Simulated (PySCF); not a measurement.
## Electronic structure of At (astatine, neutral) at the PBE level

Configuration: [Xe] 4f14 5d10 6s1 6p6, 2S determinant (an excited configuration). Calculation: PySCF 2.14, in aug-cc-pwCVTZ-DK3 (11s10p8d5f1g, 125 functions); scalar relativity by spin-free X2C-1e.

```json
{"Total energy": "-22870.85 hartree", "One-electron energy": "-31208.42 hartree", "Hartree (Coulomb) energy": "8759.47 hartree", "Exchange-correlation energy": "-421.90 hartree", "⟨S²⟩": "0.7521", "⟨L²⟩": "0.000", "Sum of ⟨r⟩": "51.87 bohr", "Sum of ⟨r²⟩": "77.80 bohr²", "Langevin diamagnetic susceptibility": "-61.6 ×10⁻⁶ cm³/mol", "Time after the integrals": "of the order of 9 core-seconds"}
```

```json
{"shell": "1s α", "electrons": "1", "mean orbital energy (eV)": "-95451.8", "rms radius, mean of both spins (bohr)": "0.0172"}
{"shell": "1s β", "electrons": "1", "mean orbital energy (eV)": "-95451.8", "rms radius, mean of both spins (bohr)": "0.0172"}
{"shell": "2s α", "electrons": "1", "mean orbital energy (eV)": "-17306.4", "rms radius, mean of both spins (bohr)": "0.0694"}
{"shell": "2s β", "electrons": "1", "mean orbital energy (eV)": "-17306.3", "rms radius, mean of both spins (bohr)": "0.0694"}
{"shell": "2p α", "electrons": "3", "mean orbital energy (eV)": "-14814.2", "rms radius, mean of both spins (bohr)": "0.0644"}
{"shell": "2p β", "electrons": "3", "mean orbital energy (eV)": "-14814.2", "rms radius, mean of both spins (bohr)": "0.0644"}
{"shell": "3s α", "electrons": "1", "mean orbital energy (eV)": "-4226.2", "rms radius, mean of both spins (bohr)": "0.177"}
{"shell": "3s β", "electrons": "1", "mean orbital energy (eV)": "-4226.2", "rms radius, mean of both spins (bohr)": "0.177"}
{"shell": "3p α", "electrons": "3", "mean orbital energy (eV)": "-3514.6", "rms radius, mean of both spins (bohr)": "0.181"}
{"shell": "3p β", "electrons": "3", "mean orbital energy (eV)": "-3514.6", "rms radius, mean of both spins (bohr)": "0.181"}
{"shell": "3d α", "electrons": "5", "mean orbital energy (eV)": "-2781.3", "rms radius, mean of both spins (bohr)": "0.165"}
{"shell": "3d β", "electrons": "5", "mean orbital energy (eV)": "-2781.3", "rms radius, mean of both spins (bohr)": "0.165"}
{"shell": "4s α", "electrons": "1", "mean orbital energy (eV)": "-996.73", "rms radius, mean of both spins (bohr)": "0.386"}
{"shell": "4s β", "electrons": "1", "mean orbital energy (eV)": "-996.69", "rms radius, mean of both spins (bohr)": "0.386"}
{"shell": "4p α", "electrons": "3", "mean orbital energy (eV)": "-761.88", "rms radius, mean of both spins (bohr)": "0.413"}
{"shell": "4p β", "electrons": "3", "mean orbital energy (eV)": "-761.83", "rms radius, mean of both spins (bohr)": "0.413"}
{"shell": "4d α", "electrons": "5", "mean orbital energy (eV)": "-489.20", "rms radius, mean of both spins (bohr)": "0.437"}
{"shell": "4d β", "electrons": "5", "mean orbital energy (eV)": "-489.15", "rms radius, mean of both spins (bohr)": "0.437"}
{"shell": "4f α", "electrons": "7", "mean orbital energy (eV)": "-196.16", "rms radius, mean of both spins (bohr)": "0.455"}
{"shell": "4f β", "electrons": "7", "mean orbital energy (eV)": "-196.10", "rms radius, mean of both spins (bohr)": "0.455"}
{"shell": "5s α", "electrons": "1", "mean orbital energy (eV)": "-187.18", "rms radius, mean of both spins (bohr)": "0.836"}
{"shell": "5s β", "electrons": "1", "mean orbital energy (eV)": "-187.09", "rms radius, mean of both spins (bohr)": "0.836"}
{"shell": "5p α", "electrons": "3", "mean orbital energy (eV)": "-119.02", "rms radius, mean of both spins (bohr)": "0.947"}
{"shell": "5p β", "electrons": "3", "mean orbital energy (eV)": "-118.90", "rms radius, mean of both spins (bohr)": "0.947"}
{"shell": "5d α", "electrons": "5", "mean orbital energy (eV)": "-41.087", "rms radius, mean of both spins (bohr)": "1.20"}
{"shell": "5d β", "electrons": "5", "mean orbital energy (eV)": "-40.792", "rms radius, mean of both spins (bohr)": "1.20"}
{"shell": "6s α", "electrons": "1", "mean orbital energy (eV)": "-20.486", "rms radius, mean of both spins (bohr)": "2.06"}
{"shell": "6p α", "electrons": "3", "mean orbital energy (eV)": "-7.571", "rms radius, mean of both spins (bohr)": "2.76"}
{"shell": "6p β", "electrons": "3", "mean orbital energy (eV)": "-7.039", "rms radius, mean of both spins (bohr)": "2.76"}
```

Spin-orbit coupling, which splits the p, d and f shells strongly at this Z, is absent.

Densities and radii are taken from the X2C orbitals without a picture-change correction, which distorts them close to the nucleus.
